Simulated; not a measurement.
Valence configurations of Np II (all share [Rn]). Method: Dirac Kohn-Sham, PBE, spin-unpolarised, spherical densities, point nucleus; open shells are shared between the two j in proportion to 2j + 1; computed with a radial shooting solver on a logarithmic mesh with Libxc functionals. Energies are relative to 5f4 6d1 7s1; eigenvalues in eV.

5f5 7s1: E (eV) -1.349; e(5f5/2) -7.785; e(5f7/2) -6.900
5f4 6d1 7s1: E (eV) 0.000; e(5f5/2) -10.821; e(5f7/2) -9.852; e(6d3/2) -8.271; e(6d5/2) -7.653
5f5 6d1: E (eV) 0.669; e(5f5/2) -6.795; e(5f7/2) -5.918; e(6d3/2) -6.514; e(6d5/2) -6.030
5f4 6d1.5 7s0.5: E (eV) 0.799; e(5f5/2) -10.209; e(5f7/2) -9.244; e(6d3/2) -7.862; e(6d5/2) -7.265
5f4 6d2: E (eV) 1.647; e(5f5/2) -9.630; e(5f7/2) -8.669; e(6d3/2) -7.474; e(6d5/2) -6.898
5f4 6d1 7s0.5 7p0.5: E (eV) 1.999; e(5f5/2) -11.482; e(5f7/2) -10.511; e(6d3/2) -8.794; e(6d5/2) -8.158; e(7p1/2) -6.484
5f4 7s1 7p1: E (eV) 2.804; e(5f5/2) -13.454; e(5f7/2) -12.470; e(7p1/2) -7.287
5f3 6d2 7s1: E (eV) 3.492; e(5f5/2) -14.199; e(5f7/2) -13.146; e(6d3/2) -9.367; e(6d5/2) -8.646
5f4 6d1 7p1: E (eV) 4.022; e(5f5/2) -12.131; e(5f7/2) -11.156; e(6d3/2) -9.299; e(6d5/2) -8.645; e(7p1/2) -6.837
5f3 6d1 7s1 7p1: E (eV) 7.105; e(5f5/2) -16.965; e(5f7/2) -15.899; e(6d3/2) -11.345; e(6d5/2) -10.542; e(7p1/2) -7.628

NIST lists [Rn] 5f4 6d1 7s1 as the ground configuration; this level of theory puts 5f5 7s1 lower, by 1.349 eV. The energies are those of spherical spin-averaged densities, not of single terms.

Run times: 10 timed runs behind this needed 0.35 to 0.53 s of wall time each (median 0.39 s), on one thread of Intel Xeon Platinum 8259CL. The hosts were shared, so the times are rough.
